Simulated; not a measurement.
The gradient vanishes at this geometry of [Mg(Me)]+.

```xyz
5

Mg    -1.4103    -0.7094    -0.9677
C      0.1766     0.0888     0.1212
H      0.8264    -0.7547     0.3820
H     -0.2647     0.5655     1.0043
H      0.6719     0.8097    -0.5397
```
Charge +1, spin multiplicity 1.

### Question
Minimum or saddle, according to PBE/def2-TZVP, restricted?

### Answer
Minimum. Modes (cm⁻¹): 506, 644, 644, 1053, 1367, 1367, 2993, 3118, 3118.
